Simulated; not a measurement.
Isolated molecules relaxed with PBE0-D4/def2-TZVP; ΔE leaves out vibrations. CBS: MP2 limit from def2 TZ/QZ plus the TZ coupled-cluster correction, frozen cores. DFT in def2-TZVPP. B3LYP here is the variant with VWN-RPA as its local correlation; programs differ in this. Scalar relativity is left out up to krypton. One conformer a species, not always the lowest.

`C[SiH2][Zn][F]` + `C[SiH2]C(C)S` → `C[CH](S)[Zn][F]` + `C[SiH2][SiH2]C`  (redistribution)

(1) Is it downhill or uphill in electronic energy at CCSD(T)/CBS, and by how much? (An estimate is asked.)

(2) What do these levels give: PBE0-D4, B3LYP-D4, PBE0, B3LYP, HF/def2-QZVPP, MP2/def2-QZVPP? (An estimate is asked.)

Largest T1 diagnostic among the species: 0.015.

Answers

(1) The calculation gave: Uphill: ΔE = +56.5 kJ/mol.

(2) Computed: PBE0-D4 54.8, B3LYP-D4 57.5, PBE0 52.8, B3LYP 53.9, HF/def2-QZVPP 61.1, MP2/def2-QZVPP 56.8 kJ/mol.

From PBE to PBE0 (25 % exact exchange), in def2-TZVPP and without D4, ΔE moves by +4.4 kJ/mol. In def2-TZVPP, CCSD(T) changes the Hartree–Fock value by −8.4 kJ/mol (the triples alone add −1.2 kJ/mol) and MP2 by −6.5 kJ/mol.

Wall times of runs on species here: CCSD(T)/def2-TZVPP single point (2 runs), 5 to 99 s each. They ran on 2 to 4 threads of AMD EPYC 7R13 or Intel Xeon Platinum 8488C, plus one NVIDIA H100 GPU for one of the runs. Shared hosts and GPUs; development build.
